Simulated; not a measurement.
Sn0.5+, configuration [Kr] 4d10 5s2 5p(up 1, down 0.5) (fractional occupations, a model configuration).

Calculated with a radial shooting solver on a logarithmic mesh with Libxc functionals: scalar-relativistic Kohn-Sham, r2SCAN, spin-polarised, spherical densities, finite nucleus; meta-GGA in the generalised Kohn-Sham scheme; Fermi nuclear charge, rms radius 4.6519 fm.

Energy parts (hartree):
total: -6177.78499
kinetic: 6450.07613
electron-nucleus: -14931.50547
Hartree: 2468.87503
exchange-correlation: -165.23068

Orbitals (lengths in bohr, moments of r in powers of bohr; r(max) is where P^2 peaks):
\begin{tabular}{lrrrrrr}
orbital & occ. & eigenvalue (hartree) & <r^2> & r(max) & <r> & <1/r> \\ \hline
1s up & 1 & -1068.338 & 0.001143 & 0.01878 & 0.02906 & 53.08 \\
1s down & 1 & -1068.338 & 0.001143 & 0.01878 & 0.02906 & 53.08 \\
2s up & 1 & -161.9725 & 0.01856 & 0.1060 & 0.1255 & 12.13 \\
2s down & 1 & -161.9725 & 0.01856 & 0.1060 & 0.1255 & 12.13 \\
2p up & 3 & -145.3077 & 0.01467 & 0.08496 & 0.1096 & 11.65 \\
2p down & 3 & -145.3074 & 0.01467 & 0.08496 & 0.1096 & 11.65 \\
3s up & 1 & -31.60211 & 0.1311 & 0.3071 & 0.3386 & 4.316 \\
3s down & 1 & -31.60186 & 0.1311 & 0.3071 & 0.3386 & 4.316 \\
3p up & 3 & -26.11657 & 0.1320 & 0.3007 & 0.3372 & 4.102 \\
3p down & 3 & -26.11623 & 0.1320 & 0.3007 & 0.3372 & 4.102 \\
3d up & 5 & -17.68873 & 0.1175 & 0.2515 & 0.3146 & 3.864 \\
3d down & 5 & -17.68840 & 0.1175 & 0.2515 & 0.3146 & 3.864 \\
4s up & 1 & -5.19504 & 0.7614 & 0.7467 & 0.8205 & 1.686 \\
4s down & 1 & -5.19424 & 0.7615 & 0.7468 & 0.8206 & 1.686 \\
4p up & 3 & -3.53165 & 0.8990 & 0.7891 & 0.8872 & 1.532 \\
4p down & 3 & -3.53101 & 0.8990 & 0.7892 & 0.8872 & 1.532 \\
4d up & 5 & -1.11811 & 1.434 & 0.8861 & 1.097 & 1.217 \\
4d down & 5 & -1.11659 & 1.427 & 0.8860 & 1.095 & 1.218 \\
5s up & 1 & -0.53583 & 6.455 & 2.019 & 2.381 & 0.5403 \\
5s down & 1 & -0.51830 & 6.382 & 2.009 & 2.367 & 0.5444 \\
5p up & 1 & -0.26091 & 10.44 & 2.485 & 3.013 & 0.4207 \\
5p down & 0.5 & -0.24184 & 10.54 & 2.477 & 3.023 & 0.4209 \\
\end{tabular}

The highest occupied level is 5p down at -6.581 eV. The electron density at the nucleus is 1.965e+05 e/bohr^3 (large components only).

Run time: the run behind this took 0.21 s on one thread (processor not recorded).
